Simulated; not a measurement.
Reactions of ClFGeH3In, SMILES `[F][In]([Cl])[GeH3]`.

Gas-phase electronic energies from the program, PBE0-D4/def2-TZVP geometries. CBS: MP2 limit from def2 TZ/QZ plus the TZ coupled-cluster correction, frozen cores. This one scheme is used for every species. DFT in def2-TZVPP. def2 core potentials past Kr. For Ge, In outer-core shells are correlated without core-valence functions, which leaves a few kJ/mol of doubt a bond. Scalar relativity is left out up to krypton. One conformer a species, not always the lowest.

```csv
reaction,PBE-D4 (eV),CCSD(T)/CBS(def2) (eV)
`[F][In]([Cl])[GeH3]` + `O=C/C=C\O` → `[F][In-]1([Cl])[O]C=CC=[O+]1` + GeH₄,-0.28,-0.66
`[F][In]([Cl])[GeH3]` + `[SiH3]N[SiH3]` → `[F][In]([Cl])[N]([SiH3])[SiH3]` + GeH₄,0.66,0.45
`[F][In]([Cl])[GeH3]` + CH₃OH → `C[O][In]([F])[Cl]` + GeH₄,0.70,0.62
`[F][In]([Cl])[GeH3]` → `[F][InH][Cl]` + `[GeH2]`,2.47,2.47
`[F][In]([Cl])[GeH3]` + HCl → `[F][In]([Cl])[Cl]` + GeH₄,-0.18,-0.27
`[F][In]([Cl])[GeH3]` + `F[SiH](F)S` → `F[SiH](F)[S][GeH3]` + `[F][InH][Cl]`,0.17,0.15
`[F][In]([Cl])[GeH3]` + H₂ → `[F][InH][GeH3]` + HCl,1.06,1.11
`[F][In]([Cl])[GeH3]` + HCl → `[Cl][In]([Cl])[GeH3]` + H–F,-0.52,-0.60
`[F][In]([Cl])[GeH3]` + `CC(C)(C)O` → `CC(C)(C)[O][In]([F])[Cl]` + GeH₄,0.59,0.47
`[F][In]([Cl])[GeH3]` + `NC=O` → `O=C[NH][GeH3]` + `[F][InH][Cl]`,0.66,0.53
```

Largest T1 diagnostic: 0.018, for `O=C/C=C\O`.

Wall-clock times of runs on species here: PBE0-D4/def2-TZVP vibrational analysis (19 runs), 0.15 s to 3.1 min each. They ran on 2 to 4 threads of various AMD EPYC and Arm Neoverse processors (where recorded), plus one NVIDIA H100 GPU for 2 of the runs. Some shared hosts and GPUs; development build.
